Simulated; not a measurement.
The numbers below are computed, except where a source is named.
Dispersion coefficients C6 (hartree bohr^6) between ground-configuration atoms and ions, from the Casimir-Polder integral (3/pi) of alpha_A(iw) alpha_B(iw). Level of theory: scalar-relativistic Kohn-Sham, LDA (Slater exchange, Perdew-Wang correlation), spin-polarised, spherical densities, finite nucleus; open shells are filled with parallel spins first (spin-orbit coupling, left out, can overturn this in heavy ions); Fermi nuclear charge, rms radius of each element as measured or else 0.836 A^(1/3) + 0.57 fm (a radial shooting solver on a logarithmic mesh with Libxc functionals). Response by self-consistent Sternheimer equations with the Hartree and adiabatic LDA kernel, the relativistic mass of each level held fixed and spin-orbit coupling left out. For heavy and open-shell atoms this level of theory can miss by tens of per cent.

C6     Pa2+     Os    Er+     Al     C+      H     Ru
Pa2+  172.5
Os    303.8  576.2
Er+   256.9  502.9  457.1
Al    275.8  559.0  510.0  578.9
C+    49.67  89.52  74.87  81.94  14.63
H     39.29  74.81  64.33  72.10  11.75  9.819
Ru    284.0  548.4  488.4  544.8  83.44  70.78  527.4

Static polarisabilities (bohr^3): Pa2+ ([Rn] 5f2 6d1) 23.58, Os ([Xe] 4f14 5d6 6s2) 51.37, Er+ ([Xe] 4f12 6s1) 58.36, Al ([Ne] 3s2 3p1) 65.84, C+ ([He] 2s2 2p1) 6.099, H (1s1) 6.060, Ru ([Kr] 4d7 5s1) 56.37. The combination rule 2 Ca Cb / ((alpha_b/alpha_a) Ca + (alpha_a/alpha_b) Cb) gives 257.8 for Pa2+-Er+, against 256.9 from the integral.

Time and hardware: 7 timed runs behind this took 0.13 to 9.1 s of wall time each (median 3.2 s), on one thread (processor not recorded).
